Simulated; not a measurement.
The numbers below are computed, except where a source is named.
Db9+, configuration [Rn] 5f10 (the NIST ground configuration). Code: a radial shooting solver on a logarithmic mesh with Libxc functionals. Model: Dirac Kohn-Sham, exchange-only PBE, spin-unpolarised, spherical densities, finite nucleus; open shells fill j = l - 1/2 first; Fermi nuclear charge, rms radius 5.96 fm (estimated from 0.836 A^(1/3) + 0.57 fm).

Radial electron density D(r) = 4 pi r^2 rho(r):

```
   r/bohr * D(r) (the largest magnitude, 210, reaches the edge; | marks zero)
 0.001499 |                   *
 0.001731 |                      *
 0.001999 |                         *
 0.002309 |                            *
 0.002666 |                               *
 0.003079 |                                   *
 0.003556 |                                      *
 0.004107 |                                         *
 0.004743 |                                           *
 0.005477 |                                             *
 0.006326 |                                              *
 0.007306 |                                              *
 0.008437 |                                             *
 0.009744 |                                           *
  0.01125 |                                         *
    0.013 |                                       *
  0.01489 |                                       *
   0.0172 |                                        *
  0.01986 |                                          *
  0.02293 |                                              *
  0.02649 |                                                  *
  0.03059 |                                                     *
  0.03533 |                                                      *
   0.0408 |                                                    *
  0.04712 |                                                *
  0.05441 |                                             *
  0.06284 |                                            *
  0.07258 |                                               *
  0.08382 |                                                   *
   0.0968 |                                                      *
   0.1118 |                                                    *
   0.1291 |                                             *
   0.1479 |                                      *
   0.1708 |                                    *
   0.1973 |                                      *
   0.2278 |                                         *
   0.2631 |                                       *
   0.3039 |                               *
   0.3509 |                      *
   0.4053 |                 *
   0.4681 |               *
   0.5406 |               *
   0.6243 |              *
    0.721 |           *
   0.8327 |        *
   0.9616 |      *
    1.111 |    *
    1.283 |  *
    1.469 | *
    1.697 |*
     1.96 *
    2.263 *
    2.614 *
    3.019 *
    3.486 *
```

D(r) has 4 maxima, at r = 0.00664, 0.0342, 0.0976, 0.235 bohr, and minima at 0.0149, 0.0604, 0.169 bohr, inside which lie 2.17, 10.69, 30.21 electrons.

The run behind this took 0.19 s of wall time on one thread (processor not recorded).
